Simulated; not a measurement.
The numbers below are computed, except where a source is named.
Species: the iodine ion I3+. Configuration: [Kr] 4d10 5s2 5p1 4f1 (not the ground configuration). Level of theory: scalar-relativistic Kohn-Sham, LDA (Slater exchange, Perdew-Zunger correlation), spin-polarised, spherical densities, point nucleus; open shells are filled with parallel spins first (spin-orbit coupling, left out, can overturn this in heavy ions) (a radial shooting solver on a logarithmic mesh with Libxc functionals).

X-ray form factor f0, the Fourier transform of the density (f0(0) = 50):

| sin(theta)/lambda (1/angstrom) | f0 (electrons) |
|---|---|
| 0.05 | 49.333 |
| 0.1 | 47.549 |
| 0.15 | 45.098 |
| 0.2 | 42.372 |
| 0.25 | 39.615 |
| 0.3 | 36.956 |
| 0.4 | 32.143 |
| 0.5 | 28.086 |
| 0.6 | 24.787 |
| 0.8 | 20.177 |
| 1 | 17.278 |
| 1.25 | 14.539 |
| 1.5 | 12.082 |
| 2 | 8.216 |

Timing: the calculation behind this took 0.4 s (wall time) on one thread (processor not recorded).
